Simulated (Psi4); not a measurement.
HfO2 (SMILES [O]=[Hf]=[O]), singlet, at a GFN2-xTB geometry (such geometries of metal compounds can be far from the true shape) (core potentials on Hf); R2SCAN/def2-SVP (Psi4).

This input is right and runs as meant.

The Psi4 input:
```
memory 2 GB

molecule {
0 1
Hf    0.11643168   -0.00131736    0.13721368
O     0.59267977    0.25789576   -1.56254426
O    -1.64056486   -0.24603952    0.32762113
}

set {
  basis def2-svp
}

energy('r2scan')
print_variables()
```

It converges to -198.30834 Eh.

Edit:
```diff
-memory 2 GB
+memory 2 MB
```

Q: What does the program do after this edit?

A: The memory is far too small. The program stops before any SCF cycle: `psi4.driver.p4util.exceptions.ValidationError: set_memory(): Requested 1.91 MiB (2.0 MB); minimum 250 MiB (263 MB). Please, sir, I want some more.`.

Edit:
```diff
+symmetry d2h
 }
```

Q: Predict the outcome of the edited job.

A: A point group was forced that the molecule lacks. The program stops before any SCF cycle: `Fatal Error: User specified point group (D2h) is not a subgroup of the highest`.

Edit:
```diff
   basis def2-svp
+  docc [45, 1]
 }
```

Q: What does the program do after this edit?

A: docc doesn't fit the electrons and irreps. The program stops before any SCF cycle: `Fatal Error: Got 46 alpha electrons, expected 14.`.

Edit:
```diff
-O     0.59267977    0.25789576   -1.56254426
+O     0.33074332    0.11532854   -0.62767739
```

Q: Predict the outcome of the edited job.

A: Atom 2 was placed far too close to atom 1. The run ends without an error, but with the wrong result: -192.31186 Eh against -198.30834 Eh for the correct input (6.00 Eh). Signs: nuclear repulsion 107.00 Eh in place of 68.35 Eh.
